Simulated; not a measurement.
The gradient vanishes at this geometry of Al2H2O2 (point group C2v).

```xyz
6

O     -0.9132    -1.2477     0.0515
Al    -1.9474     2.5100     0.0688
O      1.4338     0.5766    -0.0709
Al    -0.2587     0.3334     0.0078
H     -0.4166    -2.0651     0.0370
H      2.1021    -0.1073    -0.0942
```
Charge 0, spin multiplicity 1.

Task: Minimum or saddle, according to PBE0/def2-TZVP, restricted as run?

Result: Minimum. Harmonic wavenumbers (cm⁻¹): 62, 133, 189, 284, 311, 357, 538, 606, 780, 856, 3935, 3937. Another start of this set ends 2.47 eV lower at this level ([O]1[AlH][O][AlH]1; D2h).
